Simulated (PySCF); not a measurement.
# Dy(IV) with different ligands

Computed with PySCF 2.14.0, PBE0, def2-SVP on the ligands, density fitting, scalar-relativistic core potentials, no spin-orbit coupling, vacuum. The metal has lcecp-2-SVP with ECP54. Each complex is relaxed within the symmetry of a template of the same shape. Distances are means of the shortest metal–ligand contacts, charges and spins Mulliken's; removal energies are rigid, with the ligand's formal charge and no counterpoise, so too large; for an anion taken off a cation in vacuum most of it is the attraction of opposite charges, and multiply charged cations can part far more cheaply with an electron moved from ligand to metal. lcecp potentials hold a fixed number of 4f electrons in the core, out of states, spins and gaps. Ligands: NC cyanide bound by N, NCS thiocyanate bound by N.

```csv
complex,point group,M–first ligand (Å),charge on M (e),removal of one first-named ligand (eV),"strongest infrared band, degenerate modes summed (cm⁻¹)",unstable modes (below −25 cm⁻¹)
[Dy(NC)2]2+,C2v,1.961,1.97,22.26,1842,0
[Dy(CN)2]2+,C2v,2.096,1.85,21.90,2186,0
[DyBr2]2+,C2v,2.395,1.47,22.13,326,0
[Dy(OH)2]2+,C2v,1.850,1.91,27.42,3626,0
[Dy(NCS)2]2+,C2v,1.939,1.65,21.11,1877,0
[DyCl2]2+,C2v,2.251,1.64,23.45,468,0
```

Question: A further member has point group C2v, M–first ligand (Å) 1.806, charge on M (e) 1.70, removal of one first-named ligand (eV) 25.27, strongest infrared band, degenerate modes summed (cm⁻¹) 295, unstable modes (below −25 cm⁻¹) 0. Which complex is it?

Answer: [DyH2]2+. The answer isn't unique; the calculation gave this one.

One start shape was tried for each, so a minimum needn't be the lowest isomer. Oxidation states forced by the potential, rare, strongly oxidising or of another configuration in reality: [Dy(NC)2]2+, [Dy(CN)2]2+, [DyH2]2+, [DyBr2]2+, [Dy(OH)2]2+, [Dy(NCS)2]2+, [DyCl2]2+.

Timing: 28 timed runs behind this (inputs of 3 to 7 atoms) took 0.2 to 75 s of wall time each (median 12 s), on 2 threads of various Arm Neoverse and Intel Xeon processors. The hosts were shared with other jobs, which can slow a run.
